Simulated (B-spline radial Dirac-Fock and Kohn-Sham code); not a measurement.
## Diagram lines of Ac³⁺

System: Ac³⁺, configuration [Xe] 4f14 5d10 6s2 6p6.

Model: multi-electron Dirac-Fock with separately optimised hole states, Breit and Lamb-shift corrections added in first order. Program: a radial B-spline solver. A line energy is the difference of two single-hole energies; the list is a selection of electric-dipole transitions between resolved j subshells. Correlation and solid-state effects are left out.

```
        line  energy (eV)  wavelength (Å)
 Kβ2' (K-N3)     105821.8         0.11716
Kβ2'' (K-N2)     105630.6         0.11738
  Kβ1 (K-M3)     102829.2         0.12057
  Kβ3 (K-M2)     102089.0         0.12145
  Kα1 (K-L3)      90881.4         0.13642
  Kα2 (K-L2)      87669.6         0.14142
 Lγ4 (L1-O3)      19676.8         0.63010
 Lγ6 (L2-O4)      18998.1         0.65261
 Lγ3 (L1-N3)      18922.4         0.65522
 Lγ2 (L1-N2)      18731.2         0.66191
 Lγ1 (L2-N4)      18401.3         0.67378
 Lγ5 (L2-N1)      17806.0         0.69630
 Lβ3 (L1-M3)      15929.7         0.77832
 Lβ5 (L3-O5)      15792.5         0.78508
 Lβ1 (L2-M4)      15710.4         0.78918
 Lβ7 (L3-O1)      15591.9         0.79519
 Lβ2 (L3-N5)      15225.0         0.81435
 Lβ4 (L1-M2)      15189.6         0.81624
Lβ15 (L3-N4)      15189.6         0.81625
 Lβ6 (L3-N1)      14594.3         0.84954
```

Values without a named source are computed, but for edge energies of neutral atoms, which are taken from tables.
